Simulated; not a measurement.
**Nudged elastic band run: F₄H₃HfN**

Input:

```yaml
crystal:
  periodic: [false, false, false]
  atoms:
    - { symbol: Hf, position_ang: [-0.158465, -0.010954, -1.115783] }
    - { symbol: "N", position_ang: [0.187948, 0.012773, 1.323669] }
    - { symbol: F, position_ang: [-0.429313, -0.029588, -3.030916] }
    - { symbol: F, position_ang: [-1.505692, -1.296533, -0.56658] }
    - { symbol: F, position_ang: [-0.520221, 1.858502, -0.73658] }
    - { symbol: H, position_ang: [0.991965, 0.591582, 1.605911] }
    - { symbol: F, position_ang: [1.694159, -0.584691, -1.027141] }
    - { symbol: H, position_ang: [0.363661, -0.925671, 1.710359] }
    - { symbol: H, position_ang: [-0.62404, 0.384481, 1.83706] }
basis:
  gaussian: { orbitals: def2-SVP }
hamiltonian:
  xc: revpbe
  dispersion: d4
neb:
  order_check: false
  images: 7
  f_tol: 0.05
  max_iterations: 60
  final_atoms:
    - { symbol: Hf, position_ang: [-0.2408026, 0.47813904, -0.99532393] }
    - { symbol: "N", position_ang: [0.28717334, -0.57014628, 1.18652441] }
    - { symbol: F, position_ang: [0.01942022, -1.36233438, -1.55663931] }
    - { symbol: F, position_ang: [-1.87168242, 0.88115603, -0.0217178] }
    - { symbol: F, position_ang: [-0.65290314, 1.29590481, -2.69872104] }
    - { symbol: H, position_ang: [1.12270921, -0.15933645, 1.62717765] }
    - { symbol: F, position_ang: [1.34681066, 1.48524221, -0.51026272] }
    - { symbol: H, position_ang: [0.46939214, -1.58052407, 1.1027838] }
    - { symbol: H, position_ang: [-0.4801154, -0.46819992, 1.86617794] }
  initial_path:
    images:
      - { positions_ang: [[-0.158465, -0.010954, -1.115783], [0.187948, 0.012773, 1.323669], [-0.429313, -0.029588, -3.030916], [-1.505692, -1.296533, -0.56658], [-0.520221, 1.858502, -0.73658], [0.991965, 0.591582, 1.605911], [1.694159, -0.584691, -1.027141], [0.363661, -0.925671, 1.710359], [-0.62404, 0.384481, 1.83706]] }
      - { positions_ang: [[-0.27131468, 0.03311171, -1.10192405], [0.19842566, -0.10435849, 1.34184652], [-0.2886003, -0.27015398, -2.84623722], [-1.72851119, -1.04866879, -0.67126854], [-0.57677301, 1.86687212, -0.97690753], [1.053683, 0.50217697, 1.41799717], [1.68276654, -0.22723623, -0.79713861], [0.41345488, -1.03989479, 1.69212973], [-0.48312891, 0.28805246, 1.94150151]] }
      - { positions_ang: [[-0.38416436, 0.07717742, -1.0880651], [0.20890333, -0.22148998, 1.36002405], [-0.1478876, -0.51071995, -2.66155843], [-1.95133038, -0.80080457, -0.77595708], [-0.63332502, 1.87524223, -1.21723506], [1.115401, 0.41277195, 1.23008334], [1.67137408, 0.13021854, -0.56713621], [0.46324875, -1.15411857, 1.67390047], [-0.34221781, 0.19162393, 2.04594302]] }
      - { positions_ang: [[-0.49701404, 0.12124314, -1.07420615], [0.21938099, -0.33862147, 1.37820157], [-0.00717489, -0.75128593, -2.47687965], [-2.17414956, -0.55294036, -0.88064562], [-0.68987703, 1.88361235, -1.45756259], [1.177119, 0.32336692, 1.04216952], [1.65998162, 0.48767331, -0.33713382], [0.51304263, -1.26834236, 1.6556712], [-0.20130672, 0.09519539, 2.15038453]] }
      - { positions_ang: [[-0.60986372, 0.16530885, -1.06034719], [0.22985866, -0.45575296, 1.39637909], [0.13353781, -0.9918519, -2.29220086], [-2.39696875, -0.30507614, -0.98533415], [-0.74642904, 1.89198246, -1.69789012], [1.238837, 0.23396189, 0.85425569], [1.64858916, 0.84512808, -0.10713142], [0.5628365, -1.38256614, 1.63744194], [-0.06039562, -0.00123314, 2.25482604]] }
      - { positions_ang: [[-0.51759844, 0.2435164, -1.04409138], [0.24418733, -0.48435129, 1.34391542], [0.10500841, -1.08447252, -2.10831048], [-2.26564717, -0.0085181, -0.74443007], [-0.72304756, 1.74296305, -1.94809785], [1.20980506, 0.13563731, 1.04748618], [1.57314454, 1.00515661, -0.20791424], [0.53947541, -1.43205562, 1.5037774], [-0.16532557, -0.11797484, 2.15766401]] }
      - { positions_ang: [[-0.42533316, 0.32172394, -1.02783556], [0.258516, -0.51294962, 1.29145175], [0.07647901, -1.17709314, -1.92442009], [-2.13432559, 0.28803995, -0.50352598], [-0.69966609, 1.59394364, -2.19830558], [1.18077311, 0.03731272, 1.24071667], [1.49769991, 1.16518514, -0.30869707], [0.51611432, -1.48154511, 1.37011287], [-0.27025551, -0.23471653, 2.06050199]] }
      - { positions_ang: [[-0.33306788, 0.39993149, -1.01157975], [0.27284467, -0.54154795, 1.23898808], [0.04794962, -1.26971376, -1.7405297], [-2.00300401, 0.58459799, -0.26262189], [-0.67628461, 1.44492422, -2.44851331], [1.15174116, -0.06101187, 1.43394716], [1.42225529, 1.32521367, -0.40947989], [0.49275323, -1.53103459, 1.23644833], [-0.37518546, -0.35145822, 1.96333996]] }
      - { positions_ang: [[-0.2408026, 0.47813904, -0.99532393], [0.28717334, -0.57014628, 1.18652441], [0.01942022, -1.36233438, -1.55663931], [-1.87168242, 0.88115603, -0.0217178], [-0.65290314, 1.29590481, -2.69872104], [1.12270921, -0.15933645, 1.62717765], [1.34681066, 1.48524221, -0.51026272], [0.46939214, -1.58052407, 1.1027838], [-0.4801154, -0.46819992, 1.86617794]] }
```

Command:

```bash
$ dft run input.yaml --threads 2 --pin off --max-ram 3072MiB --backend cpu --events-out ev --progress --plain --runs-dir out
```

Output, in part (warnings, iteration lines, the closing report on the highest movable image, with atoms numbered from 0):

```
NEB end point (image 0): max|allowed force component| = 2.044e-2 eV/Å (the criterion of neb.relax_end_points is 1.000e-2)
NEB end point (image 8): max|allowed force component| = 4.731e-3 eV/Å (the criterion of neb.relax_end_points is 1.000e-2)
NEB iter   1: max|band force component| = 1.003e1 eV/Å  barrier→ = 2.8158 eV  barrier← = 2.8025 eV  Δτ_max = 0.2000 Å  (262 SCF iters)
NEB iter   2: max|band force component| = 1.954e0 eV/Å  barrier→ = 1.6578 eV  barrier← = 1.6445 eV  Δτ_max = 0.2000 Å  (256 SCF iters)
NEB iter   3: max|band force component| = 2.683e0 eV/Å  barrier→ = 1.4787 eV  barrier← = 1.4654 eV  Δτ_max = 0.1001 Å  (238 SCF iters)
NEB iter   4: max|band force component| = 1.409e0 eV/Å  barrier→ = 1.2040 eV  barrier← = 1.1907 eV  Δτ_max = 0.1019 Å  (232 SCF iters)
NEB iter   5: max|band force component| = 1.397e0 eV/Å  barrier→ = 0.9451 eV  barrier← = 0.9318 eV  Δτ_max = 0.1021 Å  (226 SCF iters)
NEB iter   6: max|band force component| = 1.100e0 eV/Å  barrier→ = 0.7430 eV  barrier← = 0.7297 eV  Δτ_max = 0.1002 Å  (209 SCF iters)
NEB iter   7: max|band force component| = 1.583e0 eV/Å  barrier→ = 0.5882 eV  barrier← = 0.5749 eV  Δτ_max = 0.0501 Å  (229 SCF iters)
NEB iter   8: max|band force component| = 8.174e-1 eV/Å  barrier→ = 0.4965 eV  barrier← = 0.4832 eV  Δτ_max = 0.0998 Å  (207 SCF iters)
NEB iter   9: max|band force component| = 5.669e-1 eV/Å  barrier→ = 0.4028 eV  barrier← = 0.3895 eV  Δτ_max = 0.1949 Å  (227 SCF iters)
NEB iter  10: max|band force component| = 3.095e-1 eV/Å  barrier→ = 0.2933 eV  barrier← = 0.2800 eV  CI = image 4  Δτ_max = 0.1936 Å  (226 SCF iters)
NEB iter  11: max|band force component| = 2.761e-1 eV/Å  barrier→ = 0.2830 eV  barrier← = 0.2697 eV  CI = image 4  Δτ_max = 0.0735 Å  (221 SCF iters)
NEB iter  12: max|band force component| = 3.592e-1 eV/Å  barrier→ = 0.2796 eV  barrier← = 0.2663 eV  CI = image 4  Δτ_max = 0.0371 Å  (204 SCF iters)
NEB iter  13: max|band force component| = 2.655e-1 eV/Å  barrier→ = 0.2781 eV  barrier← = 0.2649 eV  CI = image 4  Δτ_max = 0.0739 Å  (206 SCF iters)
NEB iter  14: max|band force component| = 7.266e-2 eV/Å  barrier→ = 0.2758 eV  barrier← = 0.2625 eV  CI = image 4  Δτ_max = 0.0405 Å  (199 SCF iters)
NEB iter  15: max|band force component| = 4.176e-2 eV/Å  barrier→ = 0.2756 eV  barrier← = 0.2623 eV  CI = image 4  Δτ_max = 0.0000 Å  (552 SCF iters)
Total energy: -13711.14012417 eV, -503.8751058187 hartree
Atom 0 at    -0.205703     0.269279    -1.038316 Å, force    -0.010516     0.003286    -0.003406 eV/Å
Atom 1 at     0.252298    -0.314140     1.258491 Å, force    -0.009588    -0.011636     0.026366 eV/Å
Atom 2 at     0.053756    -0.980895    -2.483218 Å, force    -0.000786     0.002456     0.001156 eV/Å
Atom 3 at    -1.877478    -0.450288    -0.295416 Å, force    -0.000703    -0.000934    -0.002529 eV/Å
Atom 4 at    -0.859991     1.990201    -1.609851 Å, force     0.000791     0.001349    -0.005840 eV/Å
Atom 5 at     1.141835     0.084727     1.590652 Å, force     0.000587    -0.003143    -0.000910 eV/Å
Atom 6 at     1.669781     0.758869    -0.703961 Å, force     0.004714    -0.000709     0.000312 eV/Å
Atom 7 at     0.322570    -1.336152     1.378946 Å, force     0.009416     0.007383    -0.002787 eV/Å
Atom 8 at    -0.497065    -0.021700     1.902672 Å, force     0.006085     0.001947    -0.012361 eV/Å
Dipole moment:     0.233981    -0.316004     1.185494 e Å
```

It converged. Beside the main top the profile has a ripple of under 15 meV (maxima at images 4, 7), which may be a very shallow well or noise. A vibrational analysis at the climbing image gives one clearly imaginary mode, 62i cm⁻¹: a first-order saddle point.

Final band:

| image | path coordinate (Å) | energy (kJ/mol) |
| --- | --- | --- |
| 0 | 0.00 | 0.0 |
| 1 | 0.63 | 5.0 |
| 2 | 1.26 | 15.3 |
| 3 | 1.89 | 23.6 |
| 4 | 2.52 | 26.6 |
| 5 | 3.49 | 19.2 |
| 6 | 4.45 | 3.8 |
| 7 | 5.41 | 5.0 |
| 8 | 6.38 | 1.3 |

The run took 4.3 min on 2 threads of Intel(R) Xeon(R) Platinum 8488C (Sapphire Rapids), with other jobs on the host, peak memory 0.18 GiB.
